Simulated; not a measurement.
The table gives one normalised radial function P(r) = r R(r) of Po in [Hg] 6p4 (r in bohr). Calculated with a radial shooting solver on a logarithmic mesh with Libxc functionals: non-relativistic Kohn-Sham, exchange-only r2SCAN, spin-polarised, spherical densities, point nucleus; open shells are filled with parallel spins first (spin-orbit coupling, left out, can overturn this in heavy ions); meta-GGA in the generalised Kohn-Sham scheme; relativity is left out, which matters for an element this heavy.

| r | P |
|---|---|
| 0.002045 | 0.0001 |
| 0.002794 | 0.0001 |
| 0.003787 | 0.0003 |
| 0.005173 | 0.0008 |
| 0.007068 | 0.0018 |
| 0.009579 | 0.0042 |
| 0.01309 | 0.0098 |
| 0.01774 | 0.0215 |
| 0.02423 | 0.0459 |
| 0.03284 | 0.0903 |
| 0.04486 | 0.1657 |
| 0.06129 | 0.2684 |
| 0.08306 | 0.3604 |
| 0.1135 | 0.3618 |
| 0.1538 | 0.1750 |
| 0.2101 | -0.2031 |
| 0.2847 | -0.5229 |
| 0.389 | -0.4461 |
| 0.5314 | 0.1216 |
| 0.7202 | 0.7807 |
| 0.9839 | 1.0690 |
| 1.333 | 0.8674 |
| 1.822 | 0.4636 |
| 2.469 | 0.1714 |
| 3.373 | 0.0418 |
| 4.608 | 0.0060 |
| 6.245 | 0.0004 |
| 8.532 | 0.0000 |

Which n and l does it have? It may be an empty orbital.

Answer. n = 5, l = 2: the number of nodes gives n - l - 1 = 2, the rise at small r (about r^(l+1)) gives l, and the extent must fit the shell. The curve is that of 5d down; the table hardly tells the two spins apart. 5d down: eigenvalue -37.514 eV, 2 radial nodes at r = 0.180, 0.503 bohr, <r> = 1.15 bohr, 90 % of the charge inside 1.71 bohr.

The calculation behind this took 0.46 s (wall time) on one thread of Intel Xeon Platinum 8259CL. The host was shared with other jobs, which can slow a run.
